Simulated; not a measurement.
All-electron atom: Re2+ in [Xe] 4f14 5d5. All-electron calculation, Dirac Kohn-Sham, LDA (Slater exchange, Perdew-Wang correlation), spin-unpolarised, spherical densities, point nucleus; open shells fill j = l - 1/2 first. Program: a radial shooting solver on a logarithmic mesh with Libxc functionals.

Normalised radial functions P(r) = r R(r) (large component), r in bohr:

r,4f5/2,4f7/2,5d5/2
0.0006683,0.0000,0.0000,0.0000
0.0008914,0.0000,0.0000,0.0000
0.001198,0.0000,0.0000,0.0000
0.001598,0.0000,0.0000,0.0000
0.002132,0.0000,0.0000,0.0000
0.002843,0.0000,0.0000,0.0001
0.003823,0.0000,0.0000,0.0002
0.005099,0.0000,0.0000,0.0004
0.006801,0.0000,0.0000,0.0008
0.009071,0.0001,0.0001,0.0018
0.01219,0.0002,0.0002,0.0039
0.01627,0.0006,0.0005,0.0083
0.02169,0.0017,0.0014,0.0170
0.02893,0.0045,0.0040,0.0335
0.0389,0.0120,0.0109,0.0632
0.05189,0.0299,0.0278,0.1085
0.0692,0.0704,0.0663,0.1679
0.0923,0.1542,0.1470,0.2239
0.1241,0.3141,0.3023,0.2361
0.1655,0.5612,0.5446,0.1523
0.2208,0.8791,0.8593,-0.0413
0.2944,1.1812,1.1624,-0.2668
0.3958,1.3371,1.3252,-0.3609
0.528,1.2562,1.2545,-0.1967
0.7042,0.9862,0.9937,0.1710
0.9392,0.6438,0.6559,0.5566
1.263,0.3369,0.3484,0.7818
1.684,0.1424,0.1501,0.7713
2.246,0.0456,0.0494,0.5920
2.996,0.0102,0.0114,0.3514
4.028,0.0013,0.0015,0.1471
5.372,0.0001,0.0001,0.0409

4f5/2: eigenvalue -60.119 eV, 0 radial nodes, <r> = 0.576 bohr, 90 % of the charge inside 0.948 bohr. 4f7/2: eigenvalue -57.603 eV, 0 radial nodes, <r> = 0.585 bohr, 90 % of the charge inside 0.963 bohr. 5d5/2: eigenvalue -21.080 eV, 2 radial nodes at r = 0.209, 0.623 bohr, <r> = 1.82 bohr, 90 % of the charge inside 2.81 bohr.

Time and hardware: the run behind this took 0.25 s of wall time on one thread (processor not recorded).
